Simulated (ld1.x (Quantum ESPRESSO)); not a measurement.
**Reading a pseudo-wave (Bk)**

Columns: radius, all-electron u(r) and pseudo u(r) of the 5d shell (level -121.38 eV) of berkelium in the configuration [Xe] 4f14 5d10 5f9 6s2 6p6 6d0 7s2 7p0; PBE, scalar-relativistic, TM scheme, ld1.x (Quantum ESPRESSO) 7.5.

```json
{"r (bohr)": "0.125", "all-electron": "0.2359", "pseudo": "0.0258"}
{"r (bohr)": "0.250", "all-electron": "-0.7482", "pseudo": "0.1864"}
{"r (bohr)": "0.375", "all-electron": "-0.1309", "pseudo": "0.5270"}
{"r (bohr)": "0.500", "all-electron": "0.7627", "pseudo": "0.9497"}
{"r (bohr)": "0.625", "all-electron": "1.2376", "pseudo": "1.2557"}
{"r (bohr)": "0.750", "all-electron": "1.3139", "pseudo": "1.3137"}
{"r (bohr)": "0.875", "all-electron": "1.1733", "pseudo": "1.1733"}
{"r (bohr)": "1.000", "all-electron": "0.9570", "pseudo": "0.9570"}
{"r (bohr)": "1.125", "all-electron": "0.7402", "pseudo": "0.7402"}
{"r (bohr)": "1.250", "all-electron": "0.5537", "pseudo": "0.5537"}
{"r (bohr)": "1.375", "all-electron": "0.4051", "pseudo": "0.4051"}
{"r (bohr)": "1.500", "all-electron": "0.2919", "pseudo": "0.2919"}
{"r (bohr)": "1.625", "all-electron": "0.2080", "pseudo": "0.2080"}
{"r (bohr)": "1.750", "all-electron": "0.1471", "pseudo": "0.1471"}
{"r (bohr)": "1.875", "all-electron": "0.1034", "pseudo": "0.1034"}
{"r (bohr)": "2.000", "all-electron": "0.0724", "pseudo": "0.0724"}
{"r (bohr)": "2.125", "all-electron": "0.0504", "pseudo": "0.0504"}
{"r (bohr)": "2.250", "all-electron": "0.0351", "pseudo": "0.0351"}
{"r (bohr)": "2.375", "all-electron": "0.0243", "pseudo": "0.0243"}
{"r (bohr)": "2.500", "all-electron": "0.0169", "pseudo": "0.0169"}
{"r (bohr)": "2.625", "all-electron": "0.0117", "pseudo": "0.0117"}
{"r (bohr)": "2.750", "all-electron": "0.0081", "pseudo": "0.0081"}
{"r (bohr)": "2.875", "all-electron": "0.0056", "pseudo": "0.0056"}
{"r (bohr)": "3.000", "all-electron": "0.0039", "pseudo": "0.0039"}
{"r (bohr)": "3.125", "all-electron": "0.0027", "pseudo": "0.0027"}
{"r (bohr)": "3.250", "all-electron": "0.0018", "pseudo": "0.0018"}
```

(1) How many radial nodes do the two functions have?

(2) At about which radius was the pseudo-wave matched?

(3) Is the pseudo-wave norm-conserving?

## Answers

(1) The all-electron 5d function has n − l − 1 = 2; the pseudo-wave has 0, since the states of the same l below it are removed with the core.

(2) 0.90 bohr. The columns agree to 0.0005 from 0.75 bohr on; several derivatives are matched, so the curves merge somewhat inside the radius.

(3) Yes: the TM scheme keeps the norm inside the radius equal to the all-electron one, which fixes the energy derivative of the logarithmic derivative at the level.

The run behind this took 3 s of wall time on one thread (processor not recorded).
